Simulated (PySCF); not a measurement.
One of the candidates below gave these computed data.

All candidates are C7H12SSi.

- 1H NMR: chemical shifts (computed TMS as zero) by class: 5.49 (1 H), 4.43 (2 H), 2.25 (3 H), 1.90 (1 H), 1.83 (3 H), 1.81 (2 H) ppm [GIAO PBE0/pcSseg-1]
- NMR, other nuclei: isotropic shieldings of nuclei other than C and H, by class: 417 (1 Si), 512 (1 S) ppm [GIAO PBE0/pcSseg-1]
- Dipole: 1.39 D [PBE0/pcSseg-1]
- 13C NMR: chemical shifts (computed TMS as zero) by class: 132.0 (1 C), 131.4 (1 C), 105.3 (1 C), 86.6 (1 C), 27.3 (1 C), 21.5 (1 C), 21.3 (1 C) ppm [GIAO PBE0/pcSseg-1]
- Rotational structure: rotational constants A, B, C: 1.592, 0.671, 0.523 GHz [GFN2-xTB]

The electronic properties come from PySCF, for the isolated species, density fitting. Levels stand in brackets. One conformer (not necessarily the lowest) at the GFN2-xTB geometry, without solvent, vibrations or thermal averaging. Each NMR value is the plain mean over a class of atoms that symmetry, rotation or inversion makes alike.

Question: Which candidate is it?
A. `CSC1=C[SiH2][C@H]2C[C@@H]1C2`
B. `C#C[SiH2]C/C(C)=C/SC`
C. `C#C[C@](C)([SiH2]C)C(C)=S`

Answer: B. It is `C#C[SiH2]C/C(C)=C/SC`. Numbering: `[CH:1]#[C:2][SiH2:3][CH2:4]/[C:5]([CH3:6])=[CH:7]/[S:8][CH3:9]`. Its formula, C7H12SSi, gives 3 degrees of unsaturation: 0 rings and 3 π bonds in the structure found. 7 carbons fall into 7 classes; from least to most shielded: alkene CH carbon [C7] (132.0 ppm), fully substituted alkene carbon [C5] (131.4 ppm), terminal alkyne carbon [C1] (105.3 ppm), alkyne carbon [C2] (86.6 ppm), sp3 carbon bound to silicon [C4] (27.3 ppm), S-methyl carbon [C9] (21.5 ppm), allylic carbon [C6] (21.3 ppm). Hydrogen classes from least to most shielded: 1 H on an alkene CH carbon, C7 (5.49 ppm), 2 H on an SiH2 silicon, Si3 (4.43 ppm), 3 H on an S-methyl carbon, C9 (2.25 ppm), 1 H on a terminal alkyne carbon, C1 (1.90 ppm), 3 H on an allylic carbon, C6 (1.83 ppm, a mean of values up to 0.8 ppm apart in this geometry), 2 H on an sp3 carbon bound to silicon, C4 (1.81 ppm, a mean of values up to 0.6 ppm apart in this geometry). The other shieldings belong to: 417 ppm, SiH2 silicon [Si3]; 512 ppm, sulfide sulfur [S8]. The optimised geometry has point group C1 and is an asymmetric top.

The others, at the same levels:
- `C#C[C@](C)([SiH2]C)C(C)=S` fails: its computed 13C shifts are 273.1 (1 C), 91.5 (1 C), 85.0 (1 C), 53.2 (1 C), 45.8 (1 C), 28.9 (1 C), -6.9 (1 C) ppm, 1H shifts are 4.37 (1 H), 4.03 (1 H), 3.38 (3 H), 2.37 (1 H), 1.89 (3 H), 0.48 (3 H) ppm and rotational constant A is 1.512 GHz (against 1.592 GHz).
- `CSC1=C[SiH2][C@H]2C[C@@H]1C2` fails: it has 6 carbon classes against 7; its computed 13C shifts are 179.9 (1 C), 100.2 (1 C), 42.7 (1 C), 36.6 (2 C), 19.5 (1 C), 16.5 (1 C) ppm, 1H shifts are 4.80 (1 H), 4.63 (2 H), 2.65 (2 H), 2.35 (1 H), 2.19 (3 H), 1.82 (2 H), 1.80 (1 H) ppm and rotational constant A is 2.258 GHz (against 1.592 GHz).

Each candidate is one conformer, not necessarily the lowest. Dipoles, sizes and rotational constants follow the conformer. The torsions of the flexible species, by atom-mapped SMILES:
- `[CH:1]#[C:2][SiH2:3][CH2:4]/[C:5]([CH3:6])=[CH:7]/[S:8][CH3:9]`: C2–Si3–C4–C5 -61°, Si3–C4–C5–C6 -84°, C5–C7–S8–C9 -168°
- `[CH:1]#[C:2][C@:3]([CH3:4])([SiH2:5][CH3:6])[C:7]([CH3:8])=[S:9]`: C2–C3–Si5–C6 58°, C2–C3–C7–C8 24°

The conformers of `CSC1=C[SiH2][C@H]2C[C@@H]1C2` aren't listed.

Cost: 3 timed runs behind this (PBE0/pcSseg-1 NMR shielding; inputs of 21 atoms) took 85 s to 2 min of wall time each, on one thread of Arm Neoverse N1 or Intel Xeon at 2.5 GHz. The hosts were shared with other jobs, which can slow a run.
